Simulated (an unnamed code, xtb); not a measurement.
CHBO2: which of two isomers lies lower

We compare I, `B1O[C]O1`, a singlet, with II, `O=BC=O`, a singlet. Both are isolated molecules in the gas phase, relaxed with r2SCAN-D4/def2-SVP; the shapes shown needn't be the lowest conformers.

I (Å):

```xyz
5

C     0.0908    0.9821   -0.5367
B    -0.6263    1.0925    1.1485
O     0.6813    1.2659    0.6804
O    -1.1084    0.5154   -0.0320
H    -1.1844    1.4964    2.1250
```

II (Å):

```xyz
5

C     0.5715   -0.6892    0.2277
B     0.0643    0.8074    0.1629
O     0.3844   -1.3617    1.2164
O    -0.3272    1.9479    0.1252
H     1.1071   -1.1030   -0.6684
```

Problem. Estimate which is lower in electronic energy at CCSD(T)/def2-TZVPP, and by roughly how much.

Solution. The CCSD(T)/def2-TZVPP calculation puts structure II lower, by 34.5 kcal/mol.

Level by level:

```tsv
level	geometry	E(II) − E(I) (kcal/mol)	departure from the last row (kcal/mol)	job, with rough time for the two
r2SCAN-D4/def2-SVP	r2SCAN-D4/def2-SVP	−38.0	−3.5	optimisation, 27 s
HF/def2-TZVPP	r2SCAN-D4/def2-SVP	−26.9	+7.6	part of the CCSD(T) run
MP2/def2-TZVPP	r2SCAN-D4/def2-SVP	−39.4	−4.9	part of the CCSD(T) run
CCSD(T)/def2-TZVPP	r2SCAN-D4/def2-SVP	−34.5		single point, 55 s
```

As drawn, II has 1 B=O, 1 C–B, 1 C=O, 1 C–H in place of 2 B–O, 2 C–O, 1 B–H. Structure I has a 4-membered ring, II no ring.

None of the levels shown reverses the order. The largest departure from CCSD(T)/def2-TZVPP is that of HF/def2-TZVPP, 7.6 kcal/mol. Levels run at GFN2-xTB geometries aren't shown.

With harmonic frequencies from r2SCAN-D4/def2-SVP (ideal gas, rigid rotor, one conformer each, 298.15 K, 1 atm): on the last row, ΔE + ΔZPE = −33.2, ΔH = −32.8, ΔG = −33.7 kcal/mol.

The correlated steps freeze 4 core orbitals. Run with the unnamed code; the last row on 1 thread of Arm Neoverse V2 on a shared host.
